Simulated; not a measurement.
cis-Co(H2O)2(tfac)2 (C10H12CoF6O6), 35 atoms. Hardware: 4 threads of AMD EPYC 7R13 on a shared host and a share (37 GiB) of an NVIDIA H100 80GB HBM3.

Correlated methods freeze 27 core orbitals; core or outer-core shells of Co are correlated, in sets that lack core-valence functions. Single mean-field runs in def2-TZVP are fitted with def2-universal-jkfit.

Q: How many basis functions does each of these runs have, and roughly what does it cost? ωB97X-V/def2-TZVP, charge 0 quartet, energy, from earlier orbitals; PBE0-D4/def2-SVP, charge 0 quartet, energy, from earlier orbitals; PBE0-D4/def2-TZVP, charge 0 quartet, energy, from earlier orbitals; HF/STO-3G, charge 0 quartet, energy; MP2/def2-SVP, charge 0 quartet, energy, from earlier orbitals; PBE-D4/def2-SVP, charge 0 quartet, relaxation, 28 steps; r2SCAN-D4/def2-TZVP, charge 0 quartet, energy, from earlier orbitals; PBE-D4/def2-SVP, charge 0 quartet, energy, from earlier orbitals; PBE-D4/def2-TZVP, charge 0 quartet, energy and forces, from earlier orbitals.

A: Other jobs shared the machine, so times can vary by a factor of up to 3.

```json
{"run": "HF/STO-3G, charge 0 quartet, energy", "functions": "140", "fitting or Cholesky vectors": "1965", "wall time": "2.6 s", "peak host memory (GiB)": "0.82"}
{"run": "PBE-D4/def2-SVP, charge 0 quartet, energy, from earlier orbitals", "functions": "399", "fitting or Cholesky vectors": "4408", "wall time": "7 s", "peak host memory (GiB)": "1.2"}
{"run": "PBE0-D4/def2-SVP, charge 0 quartet, energy, from earlier orbitals", "functions": "399", "fitting or Cholesky vectors": "3968", "wall time": "7 s", "peak host memory (GiB)": "1.2"}
{"run": "MP2/def2-SVP, charge 0 quartet, energy, from earlier orbitals", "functions": "399", "fitting or Cholesky vectors": "3968", "wall time": "7.5 s", "peak host memory (GiB)": "1"}
{"run": "PBE-D4/def2-TZVP, charge 0 quartet, energy and forces, from earlier orbitals", "functions": "799", "fitting or Cholesky vectors": "2154", "wall time": "10 s", "peak host memory (GiB)": "1.5"}
{"run": "r2SCAN-D4/def2-TZVP, charge 0 quartet, energy, from earlier orbitals", "functions": "799", "fitting or Cholesky vectors": "2154", "wall time": "13 s", "peak host memory (GiB)": "1.7"}
{"run": "ωB97X-V/def2-TZVP, charge 0 quartet, energy, from earlier orbitals", "functions": "799", "fitting or Cholesky vectors": "2154", "wall time": "23 s", "peak host memory (GiB)": "1.9"}
{"run": "PBE0-D4/def2-TZVP, charge 0 quartet, energy, from earlier orbitals", "functions": "799", "fitting or Cholesky vectors": "2154", "wall time": "26 s", "peak host memory (GiB)": "1.5"}
{"run": "PBE-D4/def2-SVP, charge 0 quartet, relaxation, 28 steps", "functions": "399", "fitting or Cholesky vectors": "4408", "wall time": "2.4 min", "peak host memory (GiB)": "1.2"}
```
